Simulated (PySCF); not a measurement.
## [Ni(NCS)(NH3)5]+: what the settings change

[Ni(NCS)(NH3)5]+: Ni(II) (d8), charge +1. The structure is a PBE0-D3(BJ)/def2-SVP geometry optimised for multiplicity 3; coordination octahedral, point group C1, metal–donor distances 2.10–2.16 Å.

```
24

Ni    0.000    0.000    0.000
N     0.055    0.101    2.101
C    -0.328   -0.832    2.740
S    -0.873   -2.158    3.466
N     0.035    0.006   -2.151
H    -0.870   -0.219   -2.566
H     0.305    0.903   -2.558
H     0.690   -0.677   -2.535
N     2.147    0.010    0.199
H     2.663    0.836   -0.105
H     2.173    0.016    1.224
H     2.707   -0.789   -0.100
N    -2.149   -0.026    0.178
H    -2.643   -0.873   -0.106
H    -2.245    0.017    1.197
H    -2.699    0.751   -0.190
N     0.010    2.146    0.156
H     0.198    2.197    1.162
H     0.711    2.720   -0.316
H    -0.877    2.630    0.016
N    -0.025   -2.148    0.059
H    -0.584   -2.646   -0.635
H     0.902   -2.571    0.003
H    -0.388   -2.442    0.981
```

Method (PySCF 2.14, density fitting): CASSCF(8,5) with orbitals averaged over all microstates of the shell, strongly contracted NEVPT2 on the averaged canonical orbitals; basis x2c-TZVPall on the metal, x2c-SVPall elsewhere; spin-free X2C; gas phase; spin-orbit coupling by state interaction with the mean-field operator over all roots.

Base run: NEVPT2 ground state 3A2g-like, next 3T2g-like at 10387, then 3T2g-like at 10630 cm⁻¹, 10Dq(CASSCF) 7810, B(CASSCF) 1261, ζ 647 cm⁻¹, D 1.91 cm⁻¹, g 2.207 2.217 2.223, μeff(300 K) 3.20 μB.

What happens with the basis x2c-TZVPall on all atoms?

NEVPT2 ground state 3A2g-like, next 3T2g-like at 10172, then 3T2g-like at 10411 cm⁻¹, 10Dq(CASSCF) 7713, B(CASSCF) 1262, ζ 647 cm⁻¹, D 1.92 cm⁻¹, g 2.211 2.221 2.227, μeff(300 K) 3.20 μB. It took 170 s against 60 s on a shared host of the same kind.

What happens with orbitals averaged over the highest spin alone?

NEVPT2 ground state 3A2g-like, next 3T2g-like at 10134, then 3T2g-like at 10367 cm⁻¹, 10Dq(CASSCF) 7790, B(CASSCF) 1267, ζ 649 cm⁻¹, D 1.99 cm⁻¹, g 2.213 2.223 2.230, μeff(300 K) 3.21 μB.

NEVPT2 lifts 3T2g-like from 7716 to 10630 cm⁻¹; on the d shell alone it tends to overshoot states that fill the eg-type orbitals. The geometry optimisation stopped short of its thresholds.

Hardware for the timed runs behind this: one thread of Intel Xeon Platinum 8259CL. The machines were shared with other jobs.
